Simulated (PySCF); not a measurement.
# Computed structure and properties of Y(CN)3

System: Y(CN)3 (singlet); start: template (D3h). Method: PySCF 2.14.0, RKS PBE0, Y def2-SVP with ECP28, C def2-SVP, N def2-SVP; non-relativistic Hamiltonian with scalar-relativistic core potentials where named; density fitting; no spin-orbit coupling.

Input of the relaxation:

```python
mol = gto.M(atom='''
Y      0.00000    -0.00000     0.00000
C      2.39402    -0.00002    -0.00000
N      3.56399    -0.00003    -0.00000
C     -1.19699     2.07329    -0.00000
N     -1.78197     3.08652    -0.00000
C     -1.19703    -2.07327     0.00000
N     -1.78202    -3.08649     0.00000''',
    basis={'Y': 'def2-SVP', 'C': 'def2-SVP', 'N': 'def2-SVP'},
    ecp={'Y': 'def2-SVP'},
    charge=0, spin=0)
mf = dft.RKS(mol, xc='PBE0')
mf.grids.atom_grid = (50, 194)
mf = mf.density_fit()  # fitting sets: Y def2-universal-JKFIT, C def2-universal-JKFIT, N def2-universal-JKFIT
mf.conv_tol = 1e-08; mf.max_cycle = 55
mf.kernel(dm0)  # dm0: converged density of the start geometry
# quasi-Newton relaxation in Cartesian coordinates to a largest gradient under 0.00045 Eh/bohr, steps kept in the point group
```

Run from Python with OMP_NUM_THREADS=2; the lines above give its settings. Where DIIS fails, smearing, a level shift and second-order steps follow.
It took 24 s on 2 threads of Arm Neoverse V1 (shared host), from the converged density of the start.

Course of the relaxation:

| step | energy above end (eV) | largest force component within the symmetry (eV/Å) |
| --- | --- | --- |
| 0 | 0.0992 | 0.447 |
| 1 | 0.0297 | 0.650 |
| 2 | 0.0083 | 0.807 |
| 3 | 0.0002 | 0.130 |
| 4 | 0.0000 | 0.015 |
| 5 | 0.0000 | 0.001 |

Relaxed geometry (D3h):

```xyz
7

Y     0.0000    0.0000    0.0000
C     2.3188    0.0000    0.0000
N     3.4852    0.0000    0.0000
C    -1.1594    2.0081    0.0000
N    -1.7426    3.0183    0.0000
C    -1.1594   -2.0081    0.0000
N    -1.7426   -3.0183    0.0000
```

```tsv
contact	Å
Y1–C2 (CN)	2.319
Y1–C4 (CN)	2.319
Y1–C6 (CN)	2.319
```

On the finer grid (75, 302):

| Property | Result |
| --- | --- |
| HOMO | -9.95 eV |
| LUMO | -3.77 eV |
| Dipole about the centre of mass | 0.00 D |
| Set of Mulliken populations of Y1 outside the core potential | s 2.31, p 6.27, d 0.99, f 0.07 |
| D3(BJ) dispersion energy (not in the energies) | -0.154 eV |

```
atom  Mulliken (e)  Löwdin (e)  spin (e)
  Y1          1.36        0.72      0.00
  C2         -0.36       -0.23      0.00
  N3         -0.09       -0.01      0.00
  C4         -0.36       -0.23      0.00
  N5         -0.09       -0.01      0.00
  C6         -0.36       -0.23      0.00
  N7         -0.09       -0.01      0.00
```

On the grid (50, 194), as all that follows. Harmonic modes: a minimum within the noise of the softest modes; lowest 19 cm⁻¹ (negative: unstable), highest 2288 cm⁻¹, zero-point energy 0.566 eV.

Taking off one CN (charge -1, singlet; the rest: singlet) in vacuum, both parts rigid, costs 9.06 eV; the small basis without counterpoise inflates it. Most of it is the attraction of opposite charges; other ways to part are cheaper, and one spin state was tried for the rest.

Rigid scan of CN along the line from its metal:

(distance to C2 (Å), energy (eV)): (2.02, 0.737), (2.12, 0.288), (2.22, 0.064), (2.32, 0.000), (2.42, 0.050), (2.52, 0.180), (2.72, 0.581), (3.02, 1.326), (3.42, 2.304), (3.92, 3.310)

One start shape was tried, so this needn't be the lowest isomer.
